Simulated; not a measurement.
Reaction (ligand exchange at the Se–C bond): `OC(F)([SiH3])[SeH]` + PH₃ → `P[SeH]` + `OC(F)[SiH3]`

Calculated with an electronic-structure code (gas phase, PBE0-D4/def2-TZVP geometries, no zero-point term in ΔE). CCSD(T)/CBS adds triple-zeta CCSD(T) − MP2 to the extrapolated MP2 energy (def2 sets, frozen cores). This one scheme is used for every species. Functionals use def2-TZVPP. For Se outer-core shells are correlated without core-valence functions, which leaves a few kJ/mol of doubt a bond. Scalar relativity is left out up to krypton. One conformer a species, not always the lowest.

```json
{"level": "RPA@PBE/def2-TZVPP", "ΔE (kJ/mol)": "-51.9"}
{"level": "MP2/def2-TZVPP", "ΔE (kJ/mol)": "-55.2"}
```

(1) What does CCSD(T)/CBS give? (Best estimate.)

Largest T1 diagnostic among the species: 0.013.

## Answers

(1) Computed: -58.6 kJ/mol. The listed levels differ from it by 6.7, 3.4 kJ/mol.

From r2SCAN to r2SCAN0 (25 % exact exchange), in def2-TZVPP and without D4, ΔE moves by −6.2 kJ/mol. Leaving LDA and LC-ωPBE aside and taking each functional with its dispersion term where it has one, the values, not all of them listed here, spread over 11.3 kJ/mol, from BHLYP-D4 to revPBE-D4. LDA lies +12.8 kJ/mol from PBE without D4.

CCSD(T)/CBS has its own doubt, a few kJ/mol and more with outer-core shells, so smaller differences from it don't rank the levels.

Wall-clock times of runs on species here (4 to 10 atoms): revPBE-D4/def2-TZVPP single point (4 runs), 0.55 to 2.4 s each; PBE0-D4/def2-TZVP vibrational analysis (4 runs), 8.5 s to 2.7 min each. They ran on 2 to 4 threads of various AMD EPYC, Arm Neoverse and Intel Xeon processors (where recorded). Some hosts were shared with other jobs. The program was a development build.
